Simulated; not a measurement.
Results of a calculation; reference values are marked as such.
Species: the lanthanum ion La4+. Configuration: [Kr] 4d10 5s2 5p5 (the NIST ground configuration). Code: a radial shooting solver on a logarithmic mesh with Libxc functionals. Model: non-relativistic Kohn-Sham, SCAN, spin-polarised, spherical densities, point nucleus; open shells are filled with parallel spins first (spin-orbit coupling, left out, can overturn this in heavy ions); meta-GGA in the generalised Kohn-Sham scheme; relativity is left out, which matters for an element this heavy.

Unscreened Slater integrals over Kohn-Sham orbitals (hartree). They are taken over the spin-up orbitals.

\begin{tabular}{lr}
integral & value \\ \hline
F0(5p,5p) & 0.52130 \\
F2(5p,5p) & 0.28506 \\
F0(5p,5s) & 0.54282 \\
G1(5p,5s) & 0.37563 \\
F0(5p,4d) & 0.64528 \\
F2(5p,4d) & 0.19012 \\
G1(5p,4d) & 0.053988 \\
G3(5p,4d) & 0.053133 \\
F0(5s,5s) & 0.56825 \\
F0(5s,4d) & 0.69407 \\
G2(5s,4d) & 0.070331 \\
F0(4d,4d) & 1.1803 \\
F2(4d,4d) & 0.60288 \\
F4(4d,4d) & 0.40360 \\
\end{tabular}

Derived for the open shells (J is the average intra-shell exchange parameter used in DFT+U). 5p: J = F2/5 = 0.05701 hartree.

Run time: the run behind this took 0.24 s of wall time on one thread of Arm Neoverse V2. The host was shared, so the time is rough.
